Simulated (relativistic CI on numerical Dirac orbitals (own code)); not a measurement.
## Inner-shell lines of Sb42+

These numbers are calculated, not measured: Dirac-Coulomb-Breit CI, KLI orbitals optimised for each configuration, model QED (radiative potential, 1s self-energy scaled to tabulated hydrogen-like ionisation energies), unscaled Slater integrals (own radial code, finite nucleus).

CI space: 1s²2s²2p⁵, 1s2s²2p⁶, 1s2s²2p⁵3p, 1s²2s2p⁶, 1s2s2p⁶3p. Levels of other configurations are missing.

The table holds the strongest lines. The upper levels have an inner-shell vacancy. Auger decay, open to those above the ionisation limit, is not computed, and radiative decays to configurations outside the model are missing too. Absolute energies can be off by a few tenths of a per cent, so close lines can change order. LS names give the leading component, which can be well under half, for lower levels too. Brackets number the levels in order of energy.

```csv
λ (Å),Upper,Lower,A (s⁻¹),gA (s⁻¹)
0.471996,1s2s²2p⁶ ²S1/2 [4],1s²2s²2p⁵ ²P°1/2 [2],3.77e+15,7.53e+15
0.467371,1s2s²2p⁶ ²S1/2 [4],1s²2s²2p⁵ ²P°3/2 [1],7.07e+15,1.41e+16
0.407366,1s2s2p⁶3p ⁴P°3/2 [24],1s²2s2p⁶ ²S1/2 [3],4.53e+14,1.81e+15
0.406956,1s2s²2p⁵3p ⁴P3/2 [5],1s²2s²2p⁵ ²P°3/2 [1],1.65e+14,6.59e+14
0.406932,1s2s²2p⁵3p ⁴D5/2 [6],1s²2s²2p⁵ ²P°3/2 [1],4.99e+14,2.99e+15
0.406572,1s2s²2p⁵3p ²P1/2 [7],1s²2s²2p⁵ ²P°3/2 [1],5.94e+14,1.19e+15
0.406552,1s2s²2p⁵3p ²D3/2 [8],1s²2s²2p⁵ ²P°3/2 [1],2.46e+14,9.84e+14
0.40655,1s2s²2p⁵3p ²D3/2 [16],1s²2s²2p⁵ ²P°1/2 [2],4.97e+14,1.99e+15
0.406392,1s2s2p⁶3p ²P°1/2 [26],1s²2s2p⁶ ²S1/2 [3],3.28e+14,6.57e+14
0.406333,1s2s2p⁶3p ²P°3/2 [27],1s²2s2p⁶ ²S1/2 [3],7.29e+14,2.92e+15
0.406277,1s2s2p⁶3p ²P°1/2 [28],1s²2s2p⁶ ²S1/2 [3],1.22e+15,2.44e+15
0.40613,1s2s²2p⁵3p ²S1/2 [18],1s²2s²2p⁵ ²P°1/2 [2],3.72e+14,7.43e+14
0.40593,1s2s²2p⁵3p ²P3/2 [10],1s²2s²2p⁵ ²P°3/2 [1],7.46e+14,2.98e+15
0.40589,1s2s²2p⁵3p ⁴P5/2 [11],1s²2s²2p⁵ ²P°3/2 [1],4.62e+14,2.77e+15
0.405756,1s2s²2p⁵3p ²P1/2 [12],1s²2s²2p⁵ ²P°3/2 [1],9.75e+14,1.95e+15
0.405574,1s2s²2p⁵3p ²D5/2 [13],1s²2s²2p⁵ ²P°3/2 [1],7.23e+14,4.34e+15
0.405525,1s2s²2p⁵3p ²P3/2 [14],1s²2s²2p⁵ ²P°3/2 [1],5.39e+14,2.15e+15
0.40549,1s2s²2p⁵3p ²P1/2 [21],1s²2s²2p⁵ ²P°1/2 [2],1.23e+15,2.46e+15
0.405458,1s2s²2p⁵3p ²D3/2 [22],1s²2s²2p⁵ ²P°1/2 [2],1.18e+15,4.72e+15
0.405408,1s2s2p⁶3p ²P°3/2 [29],1s²2s2p⁶ ²S1/2 [3],4.72e+14,1.89e+15
```

Run time: the calculation behind this took 0.09 s of wall time on one thread (processor not recorded).
